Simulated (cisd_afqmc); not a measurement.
Input (AFQMC/CISD/def2-SVP; cisd_afqmc is a phaseless AFQMC code with CISD trial states that reads the integrals written by the unnamed code):

Unnamed-code input:
```python
import cisd_afqmc

open("ham.yaml", "w").write("""\
crystal:
  periodic: [false, false, false]
  atoms:
    - {symbol: Sn, position_ang: [-0.03253402, -0.00705211, 0.37377726]}
    - {symbol: O, position_ang: [0.55348636, 1.44117883, -0.84759407]}
    - {symbol: H, position_ang: [0.53783211, 1.17223634, -1.77546469]}
    - {symbol: O, position_ang: [-0.33600852, -1.27395883, -1.15006663]}
    - {symbol: H, position_ang: [-0.65095404, -2.15739072, -0.93211282]}
basis:
  gaussian:
    orbitals: def2-SVP
magnetization: {spin_polarized: false}
correlation: {method: ccsd, electrons: outside_noble_gas, hamiltonian_folder: ham}
""")
rep = cisd_afqmc.dft("ham.yaml")
e_ccsd = rep["correlation"]["coupled_cluster"]["energy"]["hartree"]
out = cisd_afqmc.run("ham", e_ccsd, trial="CISD", walkers=100, populations=8, threads=8, dt=0.005, steps=40, early=36, settle=10, least=32,
    cut=5e-5, rank_cut=2e-4, target=0.0004, seconds=1500, seed=1, memory=17280, gpu=False)
```

Output:

```
orbitals 53, occupied [9], factors 337 of 704, rank of the doubles 166 of 396
E(HF) = -364.151233
E(CCSD) on the cut factors = -364.619007, shift to the whole factors -0.000006
Energy of the trial state on the determinant = -364.619045
  tau behind 10.8 of longer steps, mean of the populations' last blocks
   2.0  -364.62986
   4.0  -364.63402
   6.0  -364.63199
   8.0  -364.63177
  10.0  -364.63100
  12.0  -364.63320
  14.0  -364.63369
  16.0  -364.63411
  18.0  -364.63496
  20.0  -364.63362
  22.0  -364.63302
  24.0  -364.63428
  26.0  -364.63405
  28.0  -364.63252
  30.0  -364.63324
  32.0  -364.63299
  34.0  -364.63571
  36.0  -364.63394
  38.0  -364.63286
  40.0  -364.63089
  42.0  -364.63079
  44.0  -364.63244
  46.0  -364.63389
blocks 2049 (3 outliers left out), error by blocks joined: 1: 0.00020, 2: 0.00024, 4: 0.00029, 8: 0.00034, 16: 0.00040
E(AFQMC/CISD) = -364.63346 +/- 0.00040
```
